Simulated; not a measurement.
Values are calculated unless marked as measured or tabulated.
Species: Po32+. Configuration: [Kr] 4d10 5s2 5p4 (not the ground configuration). Level of theory: Dirac Kohn-Sham, PBE, spin-unpolarised, spherical densities, finite nucleus; open shells are shared between the two j in proportion to 2j + 1; Fermi nuclear charge, rms radius 5.5628 fm (a radial shooting solver on a logarithmic mesh with Libxc functionals).

X-ray form factor f0, the Fourier transform of the density (f0(0) = 52):

| sin(theta)/lambda (1/angstrom) | f0 (electrons) |
|---|---|
| 0.05 | 51.884 |
| 0.1 | 51.540 |
| 0.15 | 50.977 |
| 0.2 | 50.210 |
| 0.25 | 49.258 |
| 0.3 | 48.147 |
| 0.4 | 45.551 |
| 0.5 | 42.645 |
| 0.6 | 39.637 |
| 0.8 | 33.938 |
| 1 | 29.169 |
| 1.25 | 24.560 |
| 1.5 | 21.067 |
| 2 | 16.306 |

Time and hardware: the run behind this took 0.11 s of wall time on one thread (processor not recorded).
